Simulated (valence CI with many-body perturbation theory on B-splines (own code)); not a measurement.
Th X in brief

Level of theory: configuration interaction combined with many-body perturbation theory (CI+MBPT): three valence electrons over a frozen Dirac-Fock core [Xe] 4f14 5d10, radial functions for each j: 7 s, 7 p, 7 d, 7 f, 4 g, 2 h, with the one-electron correlation potential Σ1, the two-electron term Σ2, the three-electron term Σ3, Breit, model QED; selected CI, second order for the rest, scaled by the run's own slope (own B-spline code, finite nucleus).

No measured levels were compared; by estimate levels hold to about 250 cm⁻¹ or 0.2 % of their energy and the worst to 1 %, as in measured heavy ions of charge 2 to 7; those with d or f electrons hold less well. Excitations out of the core, of the other parity, are not computed and may begin above about 59.4 eV (a cautious bound); beyond it only levels of the ground parity were kept, without lifetimes.

Levels are named by their leading jj configuration (3d3/2^4 stands for four electrons in 3d with j = 3/2), which in mixed levels can hold well under half, so a name can repeat and another be missing.

Rates and lifetimes use the calculated energies. Strong lines usually hold to 10 to 20 %, long lifetimes can be off by a factor of two.

(1) What is the ground level?

(2) Among levels below 478870 cm⁻¹, which E1 lines absorb most strongly from the ground level?

(3) How well does LS coupling describe the low levels?

(4) Name the longest-lived excited levels whose lifetime is computed, and their main decay.

(5) Where does the other parity begin?

(6) What is the ionisation energy?

Results:

(1) (6s^2 6p1/2) J=1/2, composition 99 % 6s2 6p 2P°, g = 0.665.

(2) to (6s^2 6d3/2) J=3/2 at 32.30 nm, f = 0.770; to (6s 6p1/2 6p3/2) J=1/2 at 38.99 nm, f = 0.642; to (5f5/2 6s 6p1/2) J=3/2 at 30.79 nm, f = 0.641.

(3) Among the lowest 20 levels the leading LS term, summed over configurations, holds 66 % on average. For single configurations the figures are 63 % in LS and 80 % in jj coupling. Terms mix most in the J = 5/2 level at 317040 cm⁻¹, where the leading one holds 29 %.

(4) (5f7/2 6s^2) J=7/2 at 179000 cm⁻¹ lives 1.39 ms, mostly by E2 to (6s^2 6p3/2) J=3/2; (5f7/2 6s 6p3/2) J=11/2 at 397720 cm⁻¹ lives 184 μs, mostly by M1 to (5f7/2 6s 6p1/2) J=9/2; (6s^2 6p3/2) J=3/2 at 87578 cm⁻¹ lives 149 μs, mostly by M1 to (6s^2 6p1/2) J=1/2.

(5) At (6s 6p1/2^2) J=1/2, 151450 cm⁻¹.

(6) 133.99 eV; NIST lists 133 ± 2.2 eV (theoretical).

The run behind this took 2.2 min on one thread of Intel Xeon at 2.3 GHz. The host was shared with other jobs.
